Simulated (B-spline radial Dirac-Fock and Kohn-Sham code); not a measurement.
**X-ray scattering factor of Pa⁷⁺**

System: protactinium as Pa⁷⁺, [Xe] 4f14 5d10 6s2 6p4.

The computed values come from a radial B-spline solver: Dirac-Fock orbitals of the configuration average with a finite nucleus. f₀ is the Fourier transform of the spherical electron density, S the Waller-Hartree incoherent function, and s = sin θ/λ. The electron scattering factor follows from the Mott-Bethe formula f_e = 0.023934 Å⁻¹·(Z − f₀)/s².

```
s (Å⁻¹)      f₀       S  f_e (Å)
      0  84.000   0.000        –
   0.09  81.947   1.938   26.751
    0.1  81.488   2.347   22.765
   0.13  79.894   3.713   15.728
   0.15  78.676   4.702   13.110
   0.19  75.967   6.764    9.967
   0.23  73.039   8.829    8.126
   0.28  69.296  11.318    6.626
   0.33  65.647  13.656    5.572
    0.4  60.894  16.665    4.503
   0.49  55.477  20.167    3.541
    0.6  49.764  24.143    2.741
   0.72  44.440  28.232    2.150
   0.88  38.572  33.190    1.620
   1.06  33.295  37.949    1.229
   1.29  27.901  42.770    0.908
   1.56  22.894  47.306    0.670
   1.89  18.502  52.065    0.486
    2.3  15.229  57.183    0.343
   2.79  12.945  62.170    0.240
   3.38  10.746  66.525    0.168
    4.1   8.331  70.133    0.118
   4.97   6.294  73.169    0.082
```

f₀ starts at the number of electrons, 84, and has fallen to half at s ≈ 0.79 Å⁻¹. The sum of ⟨r²⟩ over the electrons is 35.82 bohr². For an ion f_e diverges as s goes to zero, because of the net charge.
